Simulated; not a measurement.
Task: The mean radii <r> (bohr) of the occupied orbitals of an atom or ion are listed with their occupations. All-electron calculation, Dirac Kohn-Sham, BLYP, spin-unpolarised, spherical densities, point nucleus. Program: a radial shooting solver on a logarithmic mesh with Libxc functionals.

| orbital | occ. | <r> |
|---|---|---|
| 1s1/2 | 2 | 0.01044 |
| 2s1/2 | 2 | 0.04296 |
| 2p1/2 | 2 | 0.03382 |
| 2p3/2 | 4 | 0.04655 |
| 3s1/2 | 2 | 0.1134 |
| 3p1/2 | 2 | 0.1055 |
| 3p3/2 | 4 | 0.1282 |
| 3d3/2 | 4 | 0.1095 |
| 3d5/2 | 6 | 0.1158 |
| 4s1/2 | 2 | 0.2439 |
| 4p1/2 | 2 | 0.2403 |
| 4p3/2 | 4 | 0.2823 |
| 4d3/2 | 4 | 0.2742 |
| 4d5/2 | 6 | 0.2856 |
| 4f5/2 | 6 | 0.2655 |
| 4f7/2 | 8 | 0.2709 |
| 5s1/2 | 2 | 0.4866 |
| 5p1/2 | 2 | 0.4977 |
| 5p3/2 | 4 | 0.5824 |
| 5d3/2 | 4 | 0.6226 |
| 5d5/2 | 6 | 0.6491 |
| 6s1/2 | 2 | 1.023 |
| 6p1/2 | 2 | 1.109 |
| 5f5/2 | 6 | 0.7925 |
| 6p3/2 | 4 | 1.348 |
| 5f7/2 | 8 | 0.8129 |
| 6d3/2 | 4 | 1.771 |
| 7s1/2 | 1 | 2.396 |

Name the element and its charge. Open shells, if any, fill j = l - 1/2 first.

Result: Z = 108, hassium, charge +3: Hs3+ in [Rn] 5f14 6d4 7s1. The 1s radius gives Z: for a bare nucleus <r> = (2 gamma + 1)/(2Z) with gamma = sqrt(1 - (Z/c)^2), 0.01033 bohr for Z = 108, and screening makes it slightly larger (0.01044 here). The occupations add up to 105, and the charge is Z minus that.

The run behind this took 0.33 s (wall time) on one thread (processor not recorded).
